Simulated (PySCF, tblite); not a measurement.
Isomers of C4H4ClF2O (doublet state), one GFN2-xTB conformer each. Single-point energies are computed at B3LYP/pcH-1 (PySCF, gas phase, no added dispersion term), electronic only. GFN2-xTB treats the open shell by occupation alone, and not every SCF solution was tested for stability.

```tsv
SMILES	GFN2-xTB relative energy (kJ/mol)
FC(F)[C@@]1(Cl)[CH]OC1	0.0
F[C](F)C1(Cl)COC1	16.7
```

Conformers: `[F:1][CH:2]([F:3])[C@@:4]1([Cl:5])[CH:6][O:7][CH2:8]1` (doublet state) with F1–C2–C4–Cl5 -176°; `[F:1][C:2]([F:3])[C:4]1([Cl:5])[CH2:6][O:7][CH2:8]1` (doublet state) with F1–C2–C4–Cl5 73°.

Q: What does B3LYP/pcH-1 give for the same structures?

A: 
| SMILES | B3LYP/pcH-1 E (Eh) | B3LYP/pcH-1 (kJ/mol) | GFN2-xTB (kJ/mol) | point group |
| --- | --- | --- | --- | --- |
| FC(F)[C@@]1(Cl)[CH]OC1 | -889.86512 | 0.0 | 0.0 | C1 |
| F[C](F)C1(Cl)COC1 | -889.85384 | 29.6 | 16.7 | Cs |

Both levels put the same isomer lowest. 

Q: What happens when harmonic zero-point energies from GFN2-xTB frequencies are added?

A: 
```
                SMILES  ZPE (kJ/mol)  electronic (kJ/mol)  with ZPE (kJ/mol)
FC(F)[C@@]1(Cl)[CH]OC1         193.0                  0.0                0.0
     F[C](F)C1(Cl)COC1         194.7                 29.6               31.3
```

The zero-point energies span 1.7 kJ/mol. The order is unchanged.

Wall times with 12 atoms in the input: PySCF (2 runs), 82 s to 2.3 min each. They ran on one thread of Arm Neoverse V1 or Intel Xeon at 2.5 GHz. Each time covers all that its run computed. The hosts were shared, so the times are rough.
